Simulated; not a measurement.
RuCp(CO)2(PH2) (C7H7O2PRu) was relaxed with PBE-D4 (def2-SVP) in these states: neutral singlet, neutral triplet. The geometries follow in no particular order.

In the def2 sets Ru takes a core potential; there is no spin–orbit coupling.

A:

```xyz
18

Ru    0.031    0.242   -0.437
C     0.102    0.064    1.834
C     0.031   -1.266    1.302
C    -1.199   -1.402    0.586
C    -1.909   -0.147    0.689
C    -1.113    0.752    1.463
H     0.916    0.471    2.444
H     0.804   -2.039    1.398
H    -1.548   -2.303    0.069
H    -2.896    0.071    0.262
H    -1.379    1.781    1.735
C     0.930    1.830   -0.753
O     1.487    2.839   -0.928
C    -0.603    0.227   -2.185
O    -1.028    0.215   -3.270
P     2.019   -0.930   -1.234
H     2.318   -0.218   -2.455
H     3.038   -0.189   -0.520
```

B:

Cartesian coordinates in Å:
```
Ru -0.5888 0.1317 0.1103
C 1.2388 -1.3243 0.4739
C 1.8249 -0.2419 -0.2532
C 1.1265 -0.1312 -1.4963
C 0.2072 -1.2427 -1.6005
C 0.2758 -1.9783 -0.3848
H 1.5336 -1.6635 1.4748
H 2.5882 0.4508 0.1224
H 1.3206 0.6114 -2.2804
H -0.4289 -1.4742 -2.4636
H -0.2975 -2.8807 -0.1395
C -1.8180 -0.3283 1.4320
O -2.5875 -0.6659 2.2411
C -1.9372 1.0372 -0.8030
O -2.7825 1.5624 -1.4112
P 0.1008 2.1584 1.3154
H -0.9617 2.9503 1.8699
H 1.1855 3.0286 1.7928
```

Problem. Judge from the bond lengths which geometry belongs to which state (an estimate).

Solution. A is the neutral singlet (Ru1–C3 2.302 Å, Ru1–C2 2.279 Å, Ru1–C4 2.294 Å); B is the neutral triplet (Ru1–C3 2.469 Å, Ru1–C2 2.365 Å, Ru1–C4 2.365 Å).

At PBE0-D4/def2-TZVP a singlet lies 2.08 eV below the neutral triplet.

Run times: of two timed runs behind this (PBE-D4/def2-SVP relaxation; inputs of 18 atoms), the shorter took 21 s of wall time and the longer 1.9 min, on 4 threads of AMD EPYC 7R43. Launch command: `dft run in.yaml --threads 4 --pin off --events-out ev --progress --plain --max-ram 6963MiB`. The hosts were shared, and the program was a development build.
